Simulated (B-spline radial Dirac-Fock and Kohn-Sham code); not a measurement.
## Electron momentum distribution of Po: Compton profiles

System: neutral polonium, [Xe] 4f14 5d10 6s1 6p5 (an excited configuration).

Input of the calculation (task.json; shells as n, l, electrons):

```json
{"items": [{
  "Z": 84,
  "q": 0,
  "cfg": [[1, 0, 2], [2, 0, 2], [2, 1, 6], [3, 0, 2], [3, 1, 6], [3, 2, 10], [4, 0, 2], [4, 1, 6], [4, 2, 10], [4, 3, 14], [5, 0, 2], [5, 1, 6], [5, 2, 10], [6, 0, 1], [6, 1, 5]],
  "A": 209,
  "rrms": 5.5628,
  "do": ["scatter"],
  "s": [0.0, 0.05, 0.1, 0.15, 0.2, 0.25, 0.3, 0.35, 0.4, 0.45, 0.5, 0.6, 0.7, 0.8, 0.9, 1.0, 1.1, 1.2, 1.4, 1.6, 1.8, 2.0, 2.5, 3.0, 3.5, 4.0, 5.0, 6.0],
  "pz": [0, 0.1, 0.2, 0.3, 0.4, 0.5, 0.6, 0.8, 1.0, 1.2, 1.4, 1.6, 1.8, 2.0, 2.5, 3.0, 4.0, 5.0, 7.0, 10.0, 15.0, 20.0, 30.0, 40.0, 60.0, 100.0],
  "hv_scatter": [1000, 2000, 5000, 10000, 20000, 30000, 100000, 200000]
}]}
```

Run with: `python xray_run.py task.json out`

These are calculated numbers from a B-spline atomic structure program; the model is the impulse approximation on configuration-average Dirac-Fock orbitals. pz is in atomic units of momentum; subshell profiles are per electron, for a selection of subshells; open shells are spread over both j values by their weights.

| pz | J total | J 3d5/2 | J 4f5/2 | J 6s1/2 | J 6p3/2 |
| --- | --- | --- | --- | --- | --- |
| 0 | 11.41 | 0.0282 | 0.0573 | 0.865 | 0.737 |
| 0.1 | 11.37 | 0.0282 | 0.0573 | 0.835 | 0.736 |
| 0.2 | 11.22 | 0.0282 | 0.0573 | 0.752 | 0.722 |
| 0.3 | 10.89 | 0.0282 | 0.0573 | 0.634 | 0.677 |
| 0.4 | 10.38 | 0.0282 | 0.0573 | 0.501 | 0.594 |
| 0.5 | 9.741 | 0.0282 | 0.0573 | 0.373 | 0.485 |
| 0.6 | 9.072 | 0.0282 | 0.0573 | 0.265 | 0.372 |
| 0.8 | 7.918 | 0.0282 | 0.0573 | 0.123 | 0.185 |
| 1 | 7.139 | 0.0282 | 0.0573 | 0.0637 | 0.0795 |
| 1.2 | 6.628 | 0.0282 | 0.0573 | 0.0489 | 0.0339 |
| 1.4 | 6.235 | 0.0282 | 0.0573 | 0.0478 | 0.0187 |
| 1.6 | 5.868 | 0.0282 | 0.0573 | 0.0463 | 0.0155 |
| 1.8 | 5.494 | 0.0282 | 0.0572 | 0.0412 | 0.0153 |
| 2 | 5.114 | 0.0282 | 0.0572 | 0.0337 | 0.0149 |
| 2.5 | 4.235 | 0.0282 | 0.0570 | 0.0154 | 0.0105 |
| 3 | 3.571 | 0.0282 | 0.0565 | 0.00643 | 0.00544 |
| 4 | 2.832 | 0.0281 | 0.0541 | 0.00402 | 0.00133 |
| 5 | 2.403 | 0.0280 | 0.0494 | 0.00322 | 0.00104 |
| 7 | 1.662 | 0.0274 | 0.0356 | 0.000740 | 0.000582 |
| 10 | 0.9444 | 0.0247 | 0.0171 | 0.000412 | 0.000107 |
| 15 | 0.4661 | 0.0165 | 0.00394 | 9.49e-05 | 7.16e-05 |
| 20 | 0.2631 | 0.00882 | 0.000890 | 3.85e-05 | 1.95e-05 |
| 30 | 0.1032 | 0.00190 | 5.83e-05 | 1.86e-05 | 6.11e-06 |
| 40 | 0.04867 | 0.000402 | 5.76e-06 | 3.36e-06 | 4.41e-06 |
| 60 | 0.01571 | 2.59e-05 | < 1e-6 | 1.18e-06 | 1.00e-06 |
| 100 | 0.003464 | < 1e-6 | < 1e-6 | < 1e-6 | < 1e-6 |

J(0) = 11.41. The 6p3/2 subshell gives the largest part, 22 %.

Mean momentum ⟨p⟩ by subshell (a.u.): 1s1/2 94.3, 2s1/2 33.6, 2p1/2 44.0, 2p3/2 37.2, 3s1/2 16.9, 3p1/2 20.1, 3p3/2 18.1, 3d3/2 21.7, 3d5/2 21.0, 4s1/2 8.85, 4p1/2 9.96, 4p3/2 9.10, 4d3/2 10.2, 4d5/2 9.87, 4f5/2 10.5, 4f7/2 10.3, 5s1/2 4.01, 5p1/2 4.28, 5p3/2 3.88, 5d3/2 3.69, 5d5/2 3.55, 6s1/2 1.37, 6p1/2 1.27, 6p3/2 1.07.
